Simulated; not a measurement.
Calculated with an electronic-structure code (gas phase, PBE0-D4/def2-TZVP geometries, no zero-point term in ΔE). CBS: MP2 limit from def2 TZ/QZ plus the TZ coupled-cluster correction, frozen cores. Functionals use def2-TZVPP. For Br outer-core shells are correlated without core-valence functions, which leaves a few kJ/mol of doubt a bond. Scalar relativity is left out up to krypton. One conformer a species, not always the lowest.

Reaction (redistribution): `CCB(Cl)Br` + `[CH3][ZnH]` → `ClBBr` + `C[CH2][Zn][CH3]`

| level | ΔE (kJ/mol) | difference from CCSD(T)/CBS |
| --- | --- | --- |
| revPBE-D4 | 41.4 | 4.1 |
| BLYP-D4 | 37.3 | 0.0 |
| PBE0-D4 | 43.8 | 6.5 |
| r2SCANh-D4 | 44.0 | 6.7 |
| PBE | 34.6 | -2.7 |
| CAM-B3LYP | 39.3 | 2.0 |
| MP2/def2-SVP | 36.4 | -0.9 |
| MP2/def2-TZVPP | 37.0 | -0.3 |
| CCSD(T)/def2-TZVPP | 38.9 | 1.6 |
| HF/CBS(def2) | 45.2 | 7.9 |
| CCSD(T)/CBS | 37.3 | 0 |

Largest T1 diagnostic among the species: 0.014.

The D4 term adds +7.4 kJ/mol with B3LYP and +4.0 kJ/mol with PBE0; it sums over pairs of atoms, weighted by their polarisabilities, and B3LYP, whose exchange is more repulsive, gets the larger term. From BLYP to BHLYP (50 % exact exchange), in def2-TZVPP and without D4, ΔE moves by +12.7 kJ/mol. In def2-TZVPP, CCSD(T) changes the Hartree–Fock value by −7.1 kJ/mol (the triples alone add −1.0 kJ/mol) and MP2 changes it by −9.0 kJ/mol.

B3LYP here is the variant with VWN-RPA as its local correlation; programs differ in this.

CCSD(T)/CBS has its own doubt, a few kJ/mol and more with outer-core shells, so smaller differences from it don't rank the levels.

Wall times of runs on species here (4 to 12 atoms): BLYP-D4/def2-TZVPP single point (4 runs), 0.85 to 8.6 s each; PBE0-D4/def2-TZVPP single point (4 runs), 1 to 11 s each; CCSD(T)/def2-SVP single point (2 runs), 1.1 to 9 s each; CCSD(T)/def2-TZVPP single point (2 runs), 6.5 s to 3.6 min each. They ran on 2 to 4 threads of AMD EPYC 7R13 or Arm Neoverse V2 (where recorded). Some hosts were shared with other jobs. The program was a development build.
